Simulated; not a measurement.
# Nudged elastic band run: AlClH4O2Zn

The input (input.yaml):

```yaml
crystal:
  periodic: [false, false, false]
  atoms:
    - { symbol: Zn, position_ang: [-0.250043, -0.069884, 0.716967] }
    - { symbol: Cl, position_ang: [1.424302, 0.825831, 1.663364] }
    - { symbol: O, position_ang: [-0.781641, -0.847093, -0.998333] }
    - { symbol: H, position_ang: [-0.420323, -0.648713, -1.877016] }
    - { symbol: O, position_ang: [-2.101722, -0.591188, 1.08984] }
    - { symbol: Al, position_ang: [-2.532182, -1.351089, -0.565761] }
    - { symbol: H, position_ang: [-2.698995, -2.937581, -0.401184] }
    - { symbol: H, position_ang: [-3.575268, -0.470744, -1.405719] }
    - { symbol: H, position_ang: [-2.459828, -0.853838, 1.95324] }
basis:
  gaussian: { orbitals: def2-SVP }
hamiltonian:
  xc: pbe
  dispersion: d4
neb:
  order_check: false
  images: 7
  f_tol: 0.03
  max_iterations: 60
  final_atoms:
    - { symbol: Zn, position_ang: [-0.2456405, -0.0760102, 0.71921596] }
    - { symbol: Cl, position_ang: [1.419946, 0.84793277, 1.65638262] }
    - { symbol: O, position_ang: [-0.85238975, -0.67556034, -1.04512757] }
    - { symbol: H, position_ang: [-0.29874391, -0.95854919, -1.79056387] }
    - { symbol: O, position_ang: [-2.01614937, -0.79945631, 1.14531545] }
    - { symbol: Al, position_ang: [-2.52983001, -1.35505293, -0.56658713] }
    - { symbol: H, position_ang: [-2.53083873, -2.95187553, -0.72417078] }
    - { symbol: H, position_ang: [-3.74183864, -0.44412888, -1.09187827] }
    - { symbol: H, position_ang: [-2.60021509, -0.5315984, 1.87281159] }
  initial_path:
    images:
      - { positions_ang: [[-0.250043, -0.069884, 0.716967], [1.424302, 0.825831, 1.663364], [-0.781641, -0.847093, -0.998333], [-0.420323, -0.648713, -1.877016], [-2.101722, -0.591188, 1.08984], [-2.532182, -1.351089, -0.565761], [-2.698995, -2.937581, -0.401184], [-3.575268, -0.470744, -1.405719], [-2.459828, -0.853838, 1.95324]] }
      - { positions_ang: [[-0.17969473, -0.06828675, 0.54387293], [1.05264463, 0.63128458, 1.9001502], [-0.56220764, -0.67039632, -1.1893968], [-0.23439906, -0.75679383, -1.92065079], [-2.06530521, -0.52044769, 0.97316838], [-2.67981534, -1.36734546, -0.45892141], [-2.70377834, -2.92666908, -0.40869187], [-3.81886732, -0.58033664, -1.18252931], [-2.204277, -0.68530782, 1.91839667]] }
      - { positions_ang: [[-0.10934647, -0.0666895, 0.37077886], [0.68098727, 0.43673817, 2.1369364], [-0.34277427, -0.49369964, -1.3804606], [-0.04847512, -0.86487466, -1.96428558], [-2.02888841, -0.44970738, 0.85649676], [-2.82744868, -1.38360192, -0.35208182], [-2.70856168, -2.91575717, -0.41619974], [-4.06246663, -0.68992928, -0.95933963], [-1.94872601, -0.51677763, 1.88355335]] }
      - { positions_ang: [[-0.0389982, -0.06509225, 0.19768479], [0.3093299, 0.24219175, 2.3737226], [-0.12334091, -0.31700296, -1.5715244], [0.13744882, -0.97295549, -2.00792037], [-1.99247162, -0.37896706, 0.73982514], [-2.97508201, -1.39985838, -0.24524223], [-2.71334502, -2.90484525, -0.42370761], [-4.30606595, -0.79952191, -0.73614994], [-1.69317501, -0.34824745, 1.84871002]] }
      - { positions_ang: [[0.03135007, -0.063495, 0.02459071], [-0.06232747, 0.04764534, 2.6105088], [0.09609245, -0.14030627, -1.76258819], [0.32337276, -1.08103632, -2.05155515], [-1.95605482, -0.30822675, 0.62315352], [-3.12271535, -1.41611484, -0.13840263], [-2.71812835, -2.89393333, -0.43121548], [-4.54966527, -0.90911455, -0.51296026], [-1.43762402, -0.17971727, 1.81386669]] }
      - { positions_ang: [[-0.03789758, -0.0666238, 0.19824703], [0.3082409, 0.2477172, 2.37197726], [-0.1410281, -0.27411979, -1.58322304], [0.16784359, -1.05041454, -1.98630733], [-1.97107846, -0.43103414, 0.753694], [-2.97449402, -1.40084936, -0.24544876], [-2.67130595, -2.90841888, -0.50445431], [-4.34770861, -0.79286813, -0.65768976], [-1.72827178, -0.26768755, 1.82860292]] }
      - { positions_ang: [[-0.10714522, -0.0697526, 0.37190334], [0.67880927, 0.44778905, 2.13344571], [-0.37814865, -0.40793331, -1.40385788], [0.01231442, -1.01979275, -1.92105951], [-1.9861021, -0.55384153, 0.88423449], [-2.82627268, -1.38558388, -0.35249488], [-2.62448354, -2.92290443, -0.57769313], [-4.14575195, -0.67662172, -0.80241926], [-2.01891955, -0.35565783, 1.84333914]] }
      - { positions_ang: [[-0.17639286, -0.0728814, 0.54555965], [1.04937764, 0.64786091, 1.89491417], [-0.6152692, -0.54174682, -1.22449273], [-0.14321474, -0.98917097, -1.85581169], [-2.00112574, -0.67664892, 1.01477497], [-2.67805135, -1.3703184, -0.45954101], [-2.57766114, -2.93738998, -0.65093196], [-3.9437953, -0.5603753, -0.94714877], [-2.30956732, -0.44362811, 1.85807537]] }
      - { positions_ang: [[-0.2456405, -0.0760102, 0.71921596], [1.419946, 0.84793277, 1.65638262], [-0.85238975, -0.67556034, -1.04512757], [-0.29874391, -0.95854919, -1.79056387], [-2.01614937, -0.79945631, 1.14531545], [-2.52983001, -1.35505293, -0.56658713], [-2.53083873, -2.95187553, -0.72417078], [-3.74183864, -0.44412888, -1.09187827], [-2.60021509, -0.5315984, 1.87281159]] }
```

Launched with:

```bash
$ dft run input.yaml --threads 4 --pin off --max-ram 5120MiB --backend cpu --events-out ev --progress --plain --runs-dir out
```

Output, in part (warnings, iteration lines):

```
NEB end point (image 0): max|allowed force component| = 1.697e-2 eV/Å (the criterion of neb.relax_end_points is 1.000e-2)
NEB end point (image 8): max|allowed force component| = 1.803e-2 eV/Å (the criterion of neb.relax_end_points is 1.000e-2)
NEB iter   1: max|band force component| = 1.949e1 eV/Å  barrier→ = 3.9550 eV  barrier← = 3.9553 eV  Δτ_max = 0.1967 Å  (246 SCF iters)
NEB iter   2: max|band force component| = 2.427e0 eV/Å  barrier→ = 2.6723 eV  barrier← = 2.6725 eV  Δτ_max = 0.2000 Å  (234 SCF iters)
NEB iter   3: max|band force component| = 2.195e0 eV/Å  barrier→ = 2.4742 eV  barrier← = 2.4745 eV  Δτ_max = 0.2000 Å  (218 SCF iters)
NEB iter   4: max|band force component| = 1.442e0 eV/Å  barrier→ = 2.2941 eV  barrier← = 2.2944 eV  Δτ_max = 0.2000 Å  (213 SCF iters)
NEB iter   5: max|band force component| = 2.024e0 eV/Å  barrier→ = 2.0720 eV  barrier← = 2.0722 eV  Δτ_max = 0.1000 Å  (211 SCF iters)
NEB iter   6: max|band force component| = 6.060e-1 eV/Å  barrier→ = 1.8904 eV  barrier← = 1.8907 eV  Δτ_max = 0.1952 Å  (200 SCF iters)
NEB iter   7: max|band force component| = 8.719e-1 eV/Å  barrier→ = 1.8074 eV  barrier← = 1.8077 eV  Δτ_max = 0.1029 Å  (201 SCF iters)
NEB iter   8: max|band force component| = 1.077e0 eV/Å  barrier→ = 1.7592 eV  barrier← = 1.7595 eV  Δτ_max = 0.0433 Å  (200 SCF iters)
NEB iter   9: max|band force component| = 5.099e-1 eV/Å  barrier→ = 1.7241 eV  barrier← = 1.7243 eV  Δτ_max = 0.0974 Å  (200 SCF iters)
NEB iter  10: max|band force component| = 4.417e-1 eV/Å  barrier→ = 1.6747 eV  barrier← = 1.6750 eV  CI = image 4  Δτ_max = 0.1991 Å  (196 SCF iters)
NEB iter  11: max|band force component| = 5.016e-1 eV/Å  barrier→ = 1.4547 eV  barrier← = 1.4550 eV  CI = image 4  Δτ_max = 0.1002 Å  (197 SCF iters)
NEB iter  12: max|band force component| = 1.240e0 eV/Å  barrier→ = 1.4794 eV  barrier← = 1.4797 eV  CI = image 4  Δτ_max = 0.0500 Å  (202 SCF iters)
NEB iter  13: max|band force component| = 1.255e0 eV/Å  barrier→ = 1.4429 eV  barrier← = 1.4432 eV  CI = image 4  Δτ_max = 0.0993 Å  (199 SCF iters)
NEB iter  14: max|band force component| = 1.082e0 eV/Å  barrier→ = 1.3822 eV  barrier← = 1.3825 eV  CI = image 4  Δτ_max = 0.1963 Å  (198 SCF iters)
NEB iter  15: max|band force component| = 1.676e0 eV/Å  barrier→ = 1.1874 eV  barrier← = 1.1877 eV  CI = image 4  Δτ_max = 0.0999 Å  (210 SCF iters)
NEB iter  16: max|band force component| = 9.514e-1 eV/Å  barrier→ = 1.1502 eV  barrier← = 1.1505 eV  CI = image 4  Δτ_max = 0.2000 Å  (200 SCF iters)
NEB iter  17: max|band force component| = 7.915e-1 eV/Å  barrier→ = 1.0419 eV  barrier← = 1.0422 eV  CI = image 4  Δτ_max = 0.2000 Å  (197 SCF iters)
NEB iter  18: max|band force component| = 8.490e-1 eV/Å  barrier→ = 0.8258 eV  barrier← = 0.8261 eV  CI = image 4  Δτ_max = 0.1982 Å  (204 SCF iters)
NEB iter  19: max|band force component| = 1.321e0 eV/Å  barrier→ = 0.6391 eV  barrier← = 0.6394 eV  CI = image 4  Δτ_max = 0.1001 Å  (196 SCF iters)
NEB iter  20: max|band force component| = 8.483e-1 eV/Å  barrier→ = 0.5692 eV  barrier← = 0.5695 eV  CI = image 4  Δτ_max = 0.1976 Å  (194 SCF iters)
NEB iter  21: max|band force component| = 7.275e-1 eV/Å  barrier→ = 0.5035 eV  barrier← = 0.5037 eV  CI = image 4  Δτ_max = 0.1935 Å  (200 SCF iters)
NEB iter  22: max|band force component| = 6.011e-1 eV/Å  barrier→ = 0.4373 eV  barrier← = 0.4375 eV  CI = image 4  Δτ_max = 0.1976 Å  (202 SCF iters)
NEB iter  23: max|band force component| = 7.320e-1 eV/Å  barrier→ = 0.3885 eV  barrier← = 0.3888 eV  CI = image 4  Δτ_max = 0.1996 Å  (197 SCF iters)
NEB iter  24: max|band force component| = 5.021e-1 eV/Å  barrier→ = 0.3168 eV  barrier← = 0.3171 eV  CI = image 4  Δτ_max = 0.1951 Å  (199 SCF iters)
NEB iter  25: max|band force component| = 6.233e-1 eV/Å  barrier→ = 0.2829 eV  barrier← = 0.2831 eV  CI = image 4  Δτ_max = 0.1896 Å  (195 SCF iters)
NEB iter  26: max|band force component| = 5.760e-1 eV/Å  barrier→ = 0.2200 eV  barrier← = 0.2203 eV  CI = image 4  Δτ_max = 0.1967 Å  (200 SCF iters)
NEB iter  27: max|band force component| = 4.794e-1 eV/Å  barrier→ = 0.1543 eV  barrier← = 0.1546 eV  CI = image 4  Δτ_max = 0.1969 Å  (199 SCF iters)
NEB iter  28: max|band force component| = 3.545e-1 eV/Å  barrier→ = 0.0988 eV  barrier← = 0.0991 eV  CI = image 4  Δτ_max = 0.1919 Å  (194 SCF iters)
NEB iter  29: max|band force component| = 3.936e-1 eV/Å  barrier→ = 0.1161 eV  barrier← = 0.1164 eV  CI = image 4  Δτ_max = 0.1751 Å  (200 SCF iters)
NEB iter  30: max|band force component| = 1.943e-1 eV/Å  barrier→ = 0.1188 eV  barrier← = 0.1191 eV  CI = image 4  Δτ_max = 0.1992 Å  (197 SCF iters)
NEB iter  31: max|band force component| = 2.384e-1 eV/Å  barrier→ = 0.1308 eV  barrier← = 0.1310 eV  CI = image 4  Δτ_max = 0.0999 Å  (195 SCF iters)
NEB iter  32: max|band force component| = 2.149e-1 eV/Å  barrier→ = 0.1476 eV  barrier← = 0.1479 eV  CI = image 4  Δτ_max = 0.0501 Å  (196 SCF iters)
NEB iter  33: max|band force component| = 2.736e-1 eV/Å  barrier→ = 0.1548 eV  barrier← = 0.1551 eV  CI = image 4  Δτ_max = 0.1001 Å  (198 SCF iters)
NEB iter  34: max|band force component| = 3.424e-1 eV/Å  barrier→ = 0.1510 eV  barrier← = 0.1512 eV  CI = image 4  Δτ_max = 0.1996 Å  (193 SCF iters)
NEB iter  35: max|band force component| = 6.275e-1 eV/Å  barrier→ = 0.1767 eV  barrier← = 0.1770 eV  CI = image 4  Δτ_max = 0.2000 Å  (206 SCF iters)
NEB iter  36: max|band force component| = 4.884e-1 eV/Å  barrier→ = 0.1676 eV  barrier← = 0.1679 eV  CI = image 4  Δτ_max = 0.1987 Å  (197 SCF iters)
NEB iter  37: max|band force component| = 3.058e-1 eV/Å  barrier→ = 0.1301 eV  barrier← = 0.1304 eV  CI = image 4  Δτ_max = 0.1995 Å  (211 SCF iters)
NEB iter  38: max|band force component| = 3.245e-1 eV/Å  barrier→ = 0.0811 eV  barrier← = 0.0814 eV  CI = image 4  Δτ_max = 0.1973 Å  (192 SCF iters)
NEB iter  39: max|band force component| = 3.309e-1 eV/Å  barrier→ = 0.0778 eV  barrier← = 0.0781 eV  CI = image 4  Δτ_max = 0.1971 Å  (194 SCF iters)
NEB iter  40: max|band force component| = 3.168e-1 eV/Å  barrier→ = 0.0559 eV  barrier← = 0.0562 eV  CI = image 4  Δτ_max = 0.0982 Å  (194 SCF iters)
NEB iter  41: max|band force component| = 2.656e-1 eV/Å  barrier→ = 0.0657 eV  barrier← = 0.0660 eV  CI = image 4  Δτ_max = 0.1975 Å  (196 SCF iters)
NEB iter  42: max|band force component| = 4.325e-1 eV/Å  barrier→ = 0.0876 eV  barrier← = 0.0879 eV  CI = image 4  Δτ_max = 0.1957 Å  (196 SCF iters)
NEB iter  43: max|band force component| = 3.252e-1 eV/Å  barrier→ = 0.0460 eV  barrier← = 0.0463 eV  CI = image 4  Δτ_max = 0.1920 Å  (196 SCF iters)
NEB iter  44: max|band force component| = 3.262e-1 eV/Å  barrier→ = 0.0535 eV  barrier← = 0.0538 eV  CI = image 4  Δτ_max = 0.0976 Å  (194 SCF iters)
NEB iter  45: max|band force component| = 1.983e-1 eV/Å  barrier→ = 0.0345 eV  barrier← = 0.0348 eV  CI = image 4  Δτ_max = 0.0976 Å  (194 SCF iters)
NEB iter  46: max|band force component| = 1.550e-1 eV/Å  barrier→ = 0.0221 eV  barrier← = 0.0224 eV  CI = image 4  Δτ_max = 0.0979 Å  (195 SCF iters)
NEB iter  47: max|band force component| = 1.527e-1 eV/Å  barrier→ = 0.0165 eV  barrier← = 0.0168 eV  CI = image 4  Δτ_max = 0.0968 Å  (195 SCF iters)
NEB iter  48: max|band force component| = 1.256e-1 eV/Å  barrier→ = 0.0103 eV  barrier← = 0.0106 eV  CI = image 3  Δτ_max = 0.0968 Å  (194 SCF iters)
NEB iter  49: max|band force component| = 1.195e-1 eV/Å  barrier→ = 0.0066 eV  barrier← = 0.0069 eV  CI = image 4  Δτ_max = 0.0369 Å  (198 SCF iters)
NEB iter  50: max|band force component| = 7.738e-2 eV/Å  barrier→ = 0.0061 eV  barrier← = 0.0063 eV  CI = image 5  Δτ_max = 0.1000 Å  (196 SCF iters)
NEB iter  51: max|band force component| = 7.272e-2 eV/Å  barrier→ = 0.0078 eV  barrier← = 0.0081 eV  CI = image 5  Δτ_max = 0.0977 Å  (196 SCF iters)
NEB iter  52: max|band force component| = 2.766e-1 eV/Å  barrier→ = 0.0085 eV  barrier← = 0.0088 eV  CI = image 2  Δτ_max = 0.0486 Å  (194 SCF iters)
NEB iter  53: max|band force component| = 1.341e-1 eV/Å  barrier→ = 0.0074 eV  barrier← = 0.0077 eV  CI = image 6  Δτ_max = 0.0968 Å  (197 SCF iters)
NEB iter  54: max|band force component| = 1.386e-1 eV/Å  barrier→ = 0.0080 eV  barrier← = 0.0083 eV  CI = image 6  Δτ_max = 0.0321 Å  (195 SCF iters)
NEB iter  55: max|band force component| = 9.686e-2 eV/Å  barrier→ = 0.0074 eV  barrier← = 0.0077 eV  CI = image 6  Δτ_max = 0.0474 Å  (196 SCF iters)
NEB iter  56: max|band force component| = 2.037e-1 eV/Å  barrier→ = 0.0069 eV  barrier← = 0.0072 eV  CI = image 3  Δτ_max = 0.0485 Å  (194 SCF iters)
NEB iter  57: max|band force component| = 1.445e-1 eV/Å  barrier→ = 0.0066 eV  barrier← = 0.0069 eV  CI = image 6  Δτ_max = 0.0979 Å  (194 SCF iters)
NEB iter  58: max|band force component| = 1.401e-1 eV/Å  barrier→ = 0.0112 eV  barrier← = 0.0115 eV  CI = image 5  Δτ_max = 0.0707 Å  (191 SCF iters)
NEB iter  59: max|band force component| = 4.154e-2 eV/Å  barrier→ = 0.0070 eV  barrier← = 0.0073 eV  CI = image 5  Δτ_max = 0.0199 Å  (195 SCF iters)
NEB iter  60: max|band force component| = 5.372e-2 eV/Å  barrier→ = 0.0070 eV  barrier← = 0.0073 eV  CI = image 5  Δτ_max = 0.0100 Å  (198 SCF iters)
Error: NEB band did not converge after 60 iterations: max|band force component| = 5.37e-2 eV/Å (threshold 3.0e-2); raise `neb.max_iterations` in a new run, which can start from the last band evaluated (`neb.initial_path`, with `crystal.atoms` and `neb.final_atoms` set to its first and last images), …
```

The run ended unconverged. The band didn't meet its force threshold, so its energies are provisional: the largest band force was still 0.05 eV/Å, and over the last iterations the top stayed at 0.01 eV.

Final band:

```tsv
image	path coordinate (Å)	energy (kcal/mol)
0	0.00	0.0
1	0.10	0.0
2	0.19	0.0
3	0.29	0.1
4	0.38	0.1
5	0.48	0.2
6	0.62	0.1
7	0.76	0.0
8	0.89	0.0
```

Time of the run: 8 min on 4 threads of Arm Neoverse V2 (shared host), peak memory 0.19 GiB.
